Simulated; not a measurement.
Abridged output of a molecular run:

```
Functional definition: HF
1231 factors; integrals over basis functions are off by at most 1.2e-3 eV
mean field evaluation 1: about -21544.5906 eV, gradient 3.2e1 eV
mean field evaluation 2: about -21544.6446 eV, gradient 3.2e1 eV
mean field evaluation 4: about -21547.8595 eV, gradient 3.1e0 eV
mean field evaluation 8: about -21547.9032 eV, gradient 1.7e-1 eV
mean field evaluation 16: about -21547.8456 eV, gradient 4.7e-1 eV
mean field -21547.90333461 eV, -791.8708418536 hartree, gradient 7.5e-6 eV, S^2 0.000000; 0 other end points of the search recorded, 0 dependent functions left out
13 core orbitals not correlated: weight in the atoms' cores, before any rotation towards them, 1.000 or more for the frozen orbitals, at most 0.000 for the correlated occupied ones
reference -21547.90333461 eV, -791.8708418536 hartree; 15, 15 occupied and 95, 95 virtual orbitals, 1231 factors
second order -16.44369432 eV of doubles, -0.00000000 eV of singles
cycle   1  -17.89743602 eV  change    -1.5e0 eV  update   9.0e-2
cycle   2  -18.42223074 eV  change   -5.2e-1 eV  update   2.7e-2
cycle   3  -18.47975368 eV  change   -5.8e-2 eV  update   9.0e-3
cycle   4  -18.47764620 eV  change    2.1e-3 eV  update   2.5e-3
cycle   5  -18.47685952 eV  change    7.9e-4 eV  update   8.6e-4
cycle   6  -18.47666881 eV  change    1.9e-4 eV  update   2.9e-4
cycle   7  -18.47663219 eV  change    3.7e-5 eV  update   1.0e-4
cycle   8  -18.47664016 eV  change   -8.0e-6 eV  update   4.2e-5
cycle   9  -18.47663435 eV  change    5.8e-6 eV  update   1.5e-5
perturbative correction -0.53780614 eV, -0.0197640112 hartree
Total energy: -21566.91777510 eV, -792.5696096532 hartree
```

Its atoms:

```xyz
14

C     0.869    1.583    0.909
B    -0.385    1.016    0.176
C    -0.989   -0.379    0.490
Si    0.052   -1.640   -0.433
S     0.658   -0.940   -2.368
H     1.618    1.928    0.188
H     1.346    0.903    1.619
H     0.567    2.486    1.456
H    -0.896    1.688   -0.680
H    -0.888   -0.672    1.542
H    -2.026   -0.511    0.169
H    -0.681   -2.928   -0.540
H     1.345   -1.866    0.260
H    -0.590   -0.668   -2.788
```

(1) Which basis set was used?
A. def2-TZVPP
B. cc-pV(T+d)Z
C. def2-SVPD
D. def2-SVP

(2) Write the keys of the input that set method, charge and spin (a neutral closed shell needs none for the last two).

Results:

(1) D. It gives 123 functions.

(2) 
```yaml
correlation: {method: ccsd_t}
```

Wall-clock times of runs on this molecule (14 atoms): CCSD(T)/def2-SVP single point, 9 s; CCSD(T)/def2-TZVPP single point, 17 min. They ran on 4 threads of Arm Neoverse V2. The hosts were shared, and the program was a development build.
